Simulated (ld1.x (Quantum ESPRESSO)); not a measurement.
# PW91 TM dataset for promethium, scalar-relativistic all-electron reference.

ld1.x (Quantum ESPRESSO) 7.5 input, shortened:

```
&input
   title='Pm', zed=61., rel=1, dft='PW91', iswitch=3,
   config='[Xe] 4f5 5d0 6s1.5 6p0.5'
 /
 &inputp
   pseudotype=2, tm=.true., lloc=2,
   nlcc=.false.
 /
4
5S  1  0   2.00   0.00  1.60  1.60  0.0
5P  2  1   6.00   0.00  1.50  1.50  0.0
4F  4  3   5.00   0.00  1.30  1.30  0.0
5D  3  2   0.00   0.00  2.40  2.40  0.0
 &test
   configts(1)='4f5 5s2 5p6 5d0 6s1.5 6p0.5'
 /
```

Occupied shells without a wave of their own: 6p, 6s. They enter only through the test configuration that unscreens the potential.

All-electron outer shells of the reference configuration (PW91, scalar-relativistic, ld1.x):

| shell | level (eV) | outermost node (bohr) | outermost maximum (bohr) |
| --- | --- | --- | --- |
| 4p | -237.33 | 0.31 | 0.58 |
| 4d | -123.42 | 0.29 | 0.60 |
| 5s | -42.58 | 0.70 | 1.29 |
| 5p | -23.36 | 0.75 | 1.46 |
| 6s | -3.94 | 1.73 | 3.68 |
| 4f | -2.84 | – | 0.64 |
| 5d | -2.33 | 0.86 | 2.17 |
| 6p | -1.54 | 2.09 | 4.96 |

(1) Does the generator finish with these settings?

Results:

(1) No. ld1.x (Quantum ESPRESSO) 7.5 stopped with "run_pseudo: Errors in PS-KS equation": the pseudo-atom solver did not find the valence states with the expected number of nodes, which is the usual sign of a ghost state. Before that it printed "Warning: n=2, l=0 expected 1 nodes, found 2".

The calculation behind this lasted 1.6 s of wall time on one thread (processor not recorded).
